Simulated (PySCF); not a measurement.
Constitutional and geometric isomers with formula C2H2ClF. All species are isolated molecules in the gas phase. Strings in code marks are SMILES.

The S1–T1 gap (TDA) from two functionals at the same geometries (PBE0-D4/def2-TZVP), both in PySCF: PBE-D3(BJ)/def2-TZVP and PBE0-D4/def2-TZVP. Excitations are Tamm–Dancoff values on a coarser integration grid. The basis has no diffuse functions, so Rydberg states are missing or too high.

| species | PBE-D3(BJ)/def2-TZVP (eV) |
|---|---|
| `C=C(F)Cl` | 1.97 |
| `F/C=C/Cl` | 1.92 |
| `F/C=C\Cl` | 1.88 |

Problem. What does PBE0-D4/def2-TZVP give for each?

Solution. 
- `C=C(F)Cl`: 2.52
- `F/C=C/Cl`: 2.35
- `F/C=C\Cl`: 2.33
Over these rows, drawn at random from the members with no instability flagged (it was tested for open shells, ions and some series alone), PBE minus PBE0-D4: mean -0.48 eV, from -0.55 eV to -0.44 eV.
